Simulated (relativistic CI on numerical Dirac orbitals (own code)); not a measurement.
# Energy levels of No⁷⁶⁺

Computed by Dirac-Coulomb-Breit CI, separate exchange-only KLI orbitals for each configuration, QED by a radiative potential, unscaled Slater integrals (own radial code, finite nucleus).

CI space (outside the closed core [Ne]): 3s²3p⁶3d⁸, 3s²3p⁵3d⁹, 3s²3p⁴3d¹⁰, 3s3p⁶3d⁹, 3p⁶3d¹⁰, 3s3p⁵3d¹⁰, 3s²3p⁶3d⁷4s, 3s²3p⁶3d⁷4p, 3s²3p⁴3d⁹4s, 3s²3p⁶3d⁷4d, 3s²3p⁵3d⁸4s, 3s²3p⁶3d⁷4f, 3s²3p⁴3d⁹4p, 3s²3p⁶3d⁶4s², 3s²3p⁴3d⁹4d, 3s²3p⁵3d⁸4p, 3s3p⁵3d⁹4s, 3s²3p⁶3d⁶4s4p, 3s²3p⁵3d⁸4d, 3s3p⁵3d⁹4p, 3s²3p⁶3d⁶4s4d, 3s²3p⁶3d⁷5s, 3s²3p⁵3d⁸4f, 3s²3p⁶3d⁶4p², 3s3p⁶3d⁸4s, 3s²3p⁵3d⁷4s², 3s²3p⁶3d⁷5p, 3s3p⁵3d⁹4d, 3s²3p⁶3d⁶4p4d, 3s²3p⁶3d⁷5d, 3s²3p⁵3d⁷4s4p, 3p⁶3d⁹4s, 3s²3p⁶3d⁷5f, 3s3p⁶3d⁸4p, 3s²3p⁶3d⁷5g, 3p⁶3d⁹4p. Levels of other configurations are missing.

The lowest level is 3s²3p⁶3d⁸ ³F4, with 83 % of that term; Hund's rules for 3s²3p⁶3d⁸ give ³F with J = 4, in agreement.

| No. | Configuration | Term | J | E (Ry) | % | Next component (%) | Lifetime (s) |
| --- | --- | --- | --- | --- | --- | --- | --- |
| 1 | 3s²3p⁶3d⁸ | ³F | 4 | 0.000 | 83 | 17 ¹G |  |
| 2 | 3s²3p⁶3d⁸ | ¹D | 2 | 1.063 | 48 | 44 ³P | 7.34e+00 |
| 3 | 3s²3p⁶3d⁸ | ¹S | 0 | 3.486 | 56 | 44 ³P | 2.85e-02 |
| 4 | 3s²3p⁶3d⁸ | ³F | 3 | 22.617 | 100 |  | 2.89e-09 |
| 5 | 3s²3p⁶3d⁸ | ³P | 2 | 23.718 | 51 | 27 ³F | 5.10e-09 |
| 6 | 3s²3p⁶3d⁸ | ¹G | 4 | 24.134 | 83 | 17 ³F | 1.15e-08 |
| 7 | 3s²3p⁶3d⁸ | ³P | 1 | 24.396 | 100 |  | 3.95e-09 |
| 8 | 3s²3p⁶3d⁸ | ³F | 2 | 46.033 | 65 | 30 ¹D | 1.96e-09 |
| 9 | 3s²3p⁶3d⁸ | ³P | 0 | 48.835 | 56 | 44 ¹S | 1.75e-09 |
| 10 | 3s²3p⁵3d⁹ | ³F° | 4 | 64.044 | 100 |  | 5.27e-13 |
| 11 | 3s²3p⁵3d⁹ | ¹D° | 2 | 65.183 | 49 | 40 ³P° | 2.37e-13 |
| 12 | 3s²3p⁵3d⁹ | ³D° | 3 | 66.968 | 74 | 22 ¹F° | 1.20e-13 |
| 13 | 3s²3p⁵3d⁹ | ¹P° | 1 | 68.238 | 58 | 33 ³P° | 1.65e-13 |
| 14 | 3s²3p⁵3d⁹ | ³D° | 2 | 88.314 | 54 | 18 ³F° | 1.77e-13 |
| 15 | 3s²3p⁵3d⁹ | ³P° | 0 | 89.279 | 100 |  | 1.88e-13 |
| 16 | 3s²3p⁵3d⁹ | ³F° | 3 | 89.329 | 54 | 42 ¹F° | 1.78e-13 |
| 17 | 3s²3p⁵3d⁹ | ³P° | 1 | 89.344 | 51 | 42 ³D° | 1.71e-13 |
| 18 | 3s²3p⁴3d¹⁰ | ³P | 2 | 131.640 | 67 | 33 ¹D | 8.63e-14 |
| 19 | 3s²3p⁴3d¹⁰ | ¹S | 0 | 134.012 | 66 | 34 ³P | 8.21e-14 |
| 20 | 3s²3p⁵3d⁹ | ³P° | 2 | 185.612 | 48 | 36 ³D° | 1.23e-14 |
| 21 | 3s²3p⁵3d⁹ | ³F° | 3 | 186.262 | 42 | 36 ¹F° | 1.17e-14 |
| 22 | 3s²3p⁵3d⁹ | ³F° | 2 | 206.418 | 74 | 20 ¹D° | 2.53e-14 |
| 23 | 3s²3p⁵3d⁹ | ³D° | 1 | 210.292 | 49 | 34 ¹P° | 1.03e-14 |
| 24 | 3s3p⁶3d⁹ | ³D | 3 | 214.820 | 100 |  | 1.11e-14 |
| 25 | 3s3p⁶3d⁹ | ¹D | 2 | 216.231 | 55 | 45 ³D | 1.12e-14 |
| 26 | 3s3p⁶3d⁹ | ³D | 1 | 237.834 | 100 |  | 1.14e-14 |
| 27 | 3s3p⁶3d⁹ | ³D | 2 | 238.414 | 55 | 42 ¹D | 1.32e-14 |
| 28 | 3s²3p⁴3d¹⁰ | ³P | 1 | 250.820 | 100 |  | 1.09e-14 |
| 29 | 3s²3p⁴3d¹⁰ | ¹D | 2 | 252.366 | 65 | 31 ³P | 9.25e-15 |
| 30 | 3s²3p⁶3d⁷4s | ⁵F | 5 | 255.912 | 52 | 40 ³G | 2.65e-11 |
| 31 | 3s²3p⁶3d⁷4s | ³F | 4 | 256.332 | 42 | 22 ¹G | 5.62e-12 |
| 32 | 3s²3p⁶3d⁷4s | ³P | 2 | 257.577 | 51 | 18 ³D | 1.05e-11 |
| 33 | 3s²3p⁶3d⁷4s | ¹P | 1 | 257.743 | 32 | 31 ³P | 6.66e-12 |
| 34 | 3s²3p⁶3d⁷4s | ³D | 3 | 258.463 | 53 | 21 ⁵P | 8.06e-12 |
| 35 | 3s²3p⁶3d⁷4s | ¹D | 2 | 258.715 | 32 | 22 ³D | 4.75e-12 |
| 36 | 3s²3p⁶3d⁷4p | ³F° | 4 | 268.384 | 34 | 27 ⁵D° | 8.34e-12 |
| 37 | 3s²3p⁶3d⁷4p | ³G° | 5 | 268.540 | 36 | 17 ³H° | 1.03e-11 |
| 38 | 3s²3p⁶3d⁷4p | ³P° | 1 | 269.968 | 30 | 22 ³D° | 7.86e-12 |
| 39 | 3s²3p⁶3d⁷4p | ³D° | 2 | 270.030 | 29 | 23 ³F° | 1.03e-11 |
| 40 | 3s²3p⁶3d⁷4p | ³P° | 2 | 270.879 | 29 | 27 ³D° | 5.86e-12 |
| 41 | 3s²3p⁶3d⁷4p | ³F° | 3 | 270.972 | 27 | 23 ³D° | 7.38e-12 |
| 42 | 3s²3p⁶3d⁷4s | ⁵F | 4 | 278.758 | 72 | 11 ¹G | 1.89e-11 |
| 43 | 3s²3p⁶3d⁷4s | ³F | 3 | 279.035 | 46 | 33 ⁵F | 7.25e-12 |
| 44 | 3s3p⁵3d¹⁰ | ³P° | 2 | 279.145 | 100 |  | 1.90e-14 |
| 45 | 3s²3p⁶3d⁷4s | ⁵F | 5 | 279.343 | 41 | 26 ³H | 1.70e-11 |
| 46 | 3s²3p⁶3d⁷4s | ³F | 4 | 279.638 | 40 | 37 ³H | 6.52e-12 |
| 47 | 3s²3p⁶3d⁷4s | ⁵P | 2 | 280.058 | 34 | 22 ³D | 9.47e-12 |
| 48 | 3s²3p⁶3d⁷4s | ³D | 1 | 280.063 | 27 | 26 ³P | 1.23e-11 |
| 49 | 3s²3p⁶3d⁷4s | ⁵P | 3 | 280.194 | 53 | 25 ³D | 1.94e-11 |
| 50 | 3s²3p⁶3d⁷4s | ³H | 6 | 280.229 | 100 |  | 1.37e-11 |
| 51 | 3s²3p⁶3d⁷4s | ³P | 1 | 280.420 | 48 | 22 ⁵P | 6.97e-12 |
| 52 | 3s²3p⁶3d⁷4s | ¹H | 5 | 280.484 | 60 | 40 ³H | 7.01e-12 |
| 53 | 3s²3p⁶3d⁷4s | ³P | 0 | 280.583 | 100 |  | 5.59e-12 |
| 54 | 3s²3p⁶3d⁷4s | ³P | 2 | 280.610 | 45 | 18 ¹D | 5.21e-12 |
| 55 | 3s²3p⁶3d⁷4s | ³F | 4 | 281.306 | 65 | 17 ³G | 1.04e-11 |
| 56 | 3s²3p⁶3d⁷4s | ³F | 3 | 281.402 | 47 | 29 ³G | 9.17e-12 |
| 57 | 3s²3p⁶3d⁷4s | ¹F | 3 | 281.757 | 41 | 30 ³D | 7.73e-12 |
| 58 | 3s²3p⁶3d⁷4s | ³F | 2 | 281.808 | 58 | 19 ¹D | 7.42e-12 |
| 59 | 3s3p⁵3d¹⁰ | ¹P° | 1 | 283.207 | 64 | 36 ³P° | 8.56e-15 |
| 60 | 3s²3p⁶3d⁷4s | ³D | 1 | 283.903 | 89 | 5 ¹P | 6.76e-12 |
| 61 | 3s²3p⁶3d⁷4s | ³D | 2 | 284.009 | 53 | 36 ¹D | 4.89e-12 |
| 62 | 3s²3p⁶3d⁷4p | ⁵G° | 4 | 291.280 | 35 | 23 ³G° | 2.71e-13 |
| 63 | 3s²3p⁶3d⁷4p | ⁵F° | 3 | 291.283 | 30 | 24 ⁵D° | 6.09e-14 |
| 64 | 3s²3p⁶3d⁷4p | ³I° | 5 | 291.849 | 28 | 26 ³G° | 3.00e-13 |
| 65 | 3s²3p⁶3d⁷4p | ⁵D° | 4 | 292.022 | 24 | 24 ³F° | 2.52e-14 |
| 66 | 3s²3p⁶3d⁷4p | ³F° | 2 | 292.456 | 31 | 20 ⁵G° | 1.62e-13 |
| 67 | 3s²3p⁶3d⁷4p | ³D° | 1 | 292.463 | 38 | 29 ⁵D° | 1.34e-13 |
| 68 | 3s²3p⁶3d⁷4p | ⁵P° | 2 | 292.572 | 21 | 19 ³D° | 3.27e-13 |
| 69 | 3s²3p⁶3d⁷4p | ³P° | 0 | 292.633 | 43 | 40 ⁵D° | 1.05e-11 |
| 70 | 3s²3p⁶3d⁷4p | ³I° | 6 | 292.674 | 39 | 33 ¹I° | 1.14e-11 |

Energies count from the lowest computed level; ° marks odd parity; lifetimes are radiative, by E1, M1, E2, M2 decay to levels of this space only.

The mean weight of the leading LS term, summed over parents, in these 70 levels is 56 %, and that of the leading jj configuration (from the same eigenvectors) 100 %, so jj coupling describes them better and the LS labels are nominal.

At this charge energies of transitions that change n are usually good to better than 1 %, and those within a shell (Δn = 0) to a few per cent.

LS names give the leading component of a level, which can be under half, so a name can repeat, a term be missing and a line seem to break the LS rules.

Time and hardware: the calculation behind this took 11 s (wall time) on one thread (processor not recorded).
